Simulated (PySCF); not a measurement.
Trends in electronic spectra. Method used: TDDFT wB97X-D/def2-SVPD, vertical, gas phase, core orbitals frozen in the response (PySCF 2.14.0, density-fitted response routines). Geometries: GFN2-xTB; one conformer of each isolated species. Triplets are in the Tamm–Dancoff approximation.

Question: Rank by computed HOMO–LUMO gap, highest first.
A. `CC#C/C=C/O[SiH3]`
B. `C#CC1=C[SiH2]C=C1F`
C. `C=C1C=CO[SiH2]C1`
D. `C#CP1(=S)C=C1`
E. `C#CC1=CC=C(F)[SiH2]1`
F. `O=CO[C@@H]1O[C@@H]1OC(F)F`
G. `[SiH2]1OC=C(C1=C)C`

Answer: F (11.69 eV), A (9.45 eV), C (9.10 eV), D (8.84 eV), G (8.71 eV), B (8.29 eV), E (7.71 eV).

```json
{"SMILES": "O=CO[C@@H]1O[C@@H]1OC(F)F", "gap (eV)": "11.69", "LUMO (eV)": "1.11", "α (au)": "62.2", "S1 (eV)": "5.96", "T1 (eV)": "5.44", "f (S1)": "0.002", "S1 mainly": "H-1→L (90%)"}
{"SMILES": "CC#C/C=C/O[SiH3]", "gap (eV)": "9.45", "LUMO (eV)": "1.46", "α (au)": "95.5", "S1 (eV)": "5.51", "T1 (eV)": "3.55", "f (S1)": "0.444", "S1 mainly": "H→L (89%)"}
{"SMILES": "C=C1C=CO[SiH2]C1", "gap (eV)": "9.10", "LUMO (eV)": "1.09", "α (au)": "87.0", "S1 (eV)": "5.32", "T1 (eV)": "3.28", "f (S1)": "0.378", "S1 mainly": "H→L (94%)"}
{"SMILES": "C#CP1(=S)C=C1", "gap (eV)": "8.84", "LUMO (eV)": "0.36", "α (au)": "88.8", "S1 (eV)": "4.47", "T1 (eV)": "4.12", "f (S1)": "0.003", "S1 mainly": "H→L (88%)"}
{"SMILES": "C=C1[SiH2]OC=C1C", "gap (eV)": "8.71", "LUMO (eV)": "0.86", "α (au)": "87.2", "S1 (eV)": "4.86", "T1 (eV)": "2.99", "f (S1)": "0.280", "S1 mainly": "H→L (96%)"}
{"SMILES": "C#CC1=C[SiH2]C=C1F", "gap (eV)": "8.29", "LUMO (eV)": "-0.36", "α (au)": "94.5", "S1 (eV)": "4.21", "T1 (eV)": "2.55", "f (S1)": "0.041", "S1 mainly": "H→L (95%)"}
{"SMILES": "C#CC1=CC=C(F)[SiH2]1", "gap (eV)": "7.71", "LUMO (eV)": "-0.40", "α (au)": "97.2", "S1 (eV)": "3.73", "T1 (eV)": "2.16", "f (S1)": "0.159", "S1 mainly": "H→L (96%)"}
```

H and L stand for HOMO and LUMO.

- `O=CO[C@@H]1O[C@@H]1OC(F)F`: S1 has the pattern of n→π* at C=O.
- `CC#C/C=C/O[SiH3]`: Löwdin shares by element: HOMO carbon 76% or more (atoms not listed hold the other 24%); LUMO carbon 73% or more (atoms not listed hold the other 27%).
- `C=C1C=CO[SiH2]C1`: Löwdin shares by element: HOMO carbon 75% or more (atoms not listed hold the other 25%); LUMO carbon 68% or more (atoms not listed hold the other 32%).
- `C#CP1(=S)C=C1`: Löwdin shares by element: HOMO sulfur 65%, phosphorus 16%, carbon 15% or more; LUMO carbon 58% or more, phosphorus 16% (atoms not listed hold the other 26%).
- `C=C1[SiH2]OC=C1C`: Löwdin shares by element: HOMO carbon 59% or more, oxygen 16% (atoms not listed hold the other 25%); LUMO carbon 74% or more (atoms not listed hold the other 26%).
- `C#CC1=C[SiH2]C=C1F`: Löwdin shares by element: HOMO carbon 69% or more (atoms not listed hold the other 31%); LUMO carbon 62% or more (atoms not listed hold the other 38%).
- `C#CC1=CC=C(F)[SiH2]1`: Löwdin shares by element: HOMO carbon 64% or more (atoms not listed hold the other 36%); LUMO carbon 65% or more (atoms not listed hold the other 35%).

Time and hardware: 7 timed runs behind this (TDDFT wB97X-D/def2-SVPD; inputs of 9 to 15 atoms) took 22 to 78 s of wall time each (median 53 s), on one thread of various AMD EPYC and Arm Neoverse processors (where recorded). Some hosts were shared, so the times are rough.
